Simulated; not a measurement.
Question: The mean radii <r> (bohr) of the occupied orbitals of an atom or ion are listed with their occupations. Calculated with a radial shooting solver on a logarithmic mesh with Libxc functionals: Dirac Kohn-Sham, relativistic LDA (MacDonald-Vosko exchange, VWN5 correlation), spin-unpolarised, spherical densities, finite nucleus; Fermi nuclear charge, rms radius of each element as measured or else 0.836 A^(1/3) + 0.57 fm.

orbital  occ.      <r>
1s1/2       2  0.01288
2s1/2       2  0.05314
2p1/2       2  0.04276
2p3/2       4  0.05346
3s1/2       2   0.1371
3p1/2       2   0.1283
3p3/2       4   0.1466
3d3/2       4   0.1258
3d5/2       6   0.1311
4s1/2       2   0.2769
4p1/2       2   0.2717
4p3/2       4   0.2989
4d3/2       4   0.2854

Name the element and its charge. Open shells, if any, fill j = l - 1/2 first.

Answer: Z = 96, curium, charge +56: Cm56+ in [Kr] 4d4. The 1s radius gives Z: for a bare nucleus <r> = (2 gamma + 1)/(2Z) with gamma = sqrt(1 - (Z/c)^2), 0.01264 bohr for Z = 96, and screening makes it slightly larger (0.01288 here). The occupations add up to 40, and the charge is Z minus that.

The run behind this took 0.1 s (wall time) on one thread (processor not recorded).
